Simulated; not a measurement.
Reactions of C$_{2}$H$_{4}$ClFSi, SMILES `C=C(F)[SiH2]Cl`.

Computed with an electronic-structure code on PBE0-D4/def2-TZVP structures; ΔE is electronic, products minus reactants. CBS: MP2 limit from def2 TZ/QZ plus the TZ coupled-cluster correction, frozen cores. This one scheme is used for every species, atoms too. DFT in def2-TZVPP. No spin–orbit coupling; open shells (•) take unrestricted orbitals. Spin–orbit coupling would lower the free atoms: a little for C, Cl, F, Si. Bonds to Br, Ge, Se are less sure, by a few kJ/mol each and by 10 to 20 or more in all where they break to atoms, as the def2 sets lack core-valence functions. Scalar relativity is left out up to krypton. Each species was taken in one conformer, which may not be the lowest. Close contacts that the SMILES don't draw, and that count in the energies: Al···F 2.08 Å in `C=C(F)[SiH2][O][AlH2]`.

| reaction | CCSD(T)/CBS(def2) (kcal/mol) |
| --- | --- |
| `C=C(F)[SiH2]Cl` + `BN` → `BN[SiH2]Cl` + `C=CF` | ? |
| `C=C(F)[SiH2]Cl` + HBr → `C=C(F)Br` + `[SiH3]Cl` | 13.9 |
| `C=C(F)[SiH2]Cl` + H₂Se → `C=C(F)[SiH2][SeH]` + HCl | 7.2 |
| `C=C(F)[SiH2]Cl` + H₂ → `C=C(F)[SiH3]` + HCl | 18.1 |
| `C=C(F)[SiH2]Cl` → 2 C• + Cl• + F• + 4 H• + Si• | ? |
| `C=C(F)[SiH2]Cl` + `[AlH2][O]B1CC1` → `C=C(F)[SiH2][O][AlH2]` + `ClB1CC1` | 0.2 |
| `C=C(F)[SiH2]Cl` → `C=CF` + `[SiH]Cl` | 45.8 |
| `C=C(F)[SiH2]Cl` + `[AlH3]` → `C=C(F)[SiH2][AlH2]` + HCl | 21.1 |
| `C=C(F)[SiH2]Cl` + `CSB(N)F` → `C=C(F)[SiH2]N` + `CSB(F)Cl` | 15.6 |
| `C=C(F)[SiH2]Cl` + `CC[NH][GeH3]` → `CC[N]([GeH3])[SiH2]Cl` + `C=CF` | ? |

**Question.** Fill in the missing values. (Estimate.)

**Answer.** The calculation gave: `C=C(F)[SiH2]Cl` + `BN` → `BN[SiH2]Cl` + `C=CF`: -13.3 kcal/mol; `C=C(F)[SiH2]Cl` → 2 C• + Cl• + F• + 4 H• + Si•: +797.5 kcal/mol; `C=C(F)[SiH2]Cl` + `CC[NH][GeH3]` → `CC[N]([GeH3])[SiH2]Cl` + `C=CF`: -20.1 kcal/mol.

Largest T1 diagnostic: 0.013, for `[SiH]Cl`.

Wall times of runs on species here (2 to 16 atoms): PBE0-D4/def2-TZVPP single point (23 runs), 0.05 to 5.5 s each on 2 to 4 threads, plus one NVIDIA H100 GPU for one of the runs; PBE0-D4/def2-TZVP relaxation (23 runs), 0.15 s to 2.4 min each on 2 to 4 threads, plus one NVIDIA H100 GPU for 2 of the runs. They ran on various AMD EPYC and Arm Neoverse processors (where recorded). Some hosts and some GPUs were shared, so the times are rough. The program was a development build.
